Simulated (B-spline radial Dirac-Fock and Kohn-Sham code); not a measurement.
# Diagram lines of Am⁺

System: americium as Am⁺, [Rn] 5f7 7p1 (not the ground configuration).

Input file task.json (cfg lists n, l and occupation; rrms is the nuclear radius in fm):

```json
{"items": [{
  "Z": 95,
  "q": 1,
  "cfg": [[1, 0, 2], [2, 0, 2], [2, 1, 6], [3, 0, 2], [3, 1, 6], [3, 2, 10], [4, 0, 2], [4, 1, 6], [4, 2, 10], [4, 3, 14], [5, 0, 2], [5, 1, 6], [5, 2, 10], [5, 3, 7], [6, 0, 2], [6, 1, 6], [7, 1, 1]],
  "A": 243,
  "rrms": 5.9048,
  "do": ["binding"]
}]}
```

Command: `python xray_run.py task.json out`

Model: Dirac-Fock energy differences between relaxed states, corrected for Breit and QED terms. Program: a B-spline atomic structure program. A line energy is the difference of two single-hole energies; the list is a selection of electric-dipole transitions between resolved j subshells. The model has no electron correlation.

```
 line  energy (eV)  wavelength (Å)
 Kβ2'     123798.5         0.10015
Kβ2''     123520.5         0.10038
  Kβ1     120261.0         0.10310
  Kβ3     119220.5         0.10400
  Kα1     106460.0         0.11646
  Kα2     102019.3         0.12153
  Lγ4      23580.3         0.52580
  Lγ6      22827.0         0.54315
  Lγ3      22641.8         0.54759
  Lγ2      22363.8         0.55440
  Lγ1      22062.5         0.56197
  Lγ5      21322.7         0.58147
```

Values without a named source are computed, but for edge energies of neutral atoms, which are taken from tables.
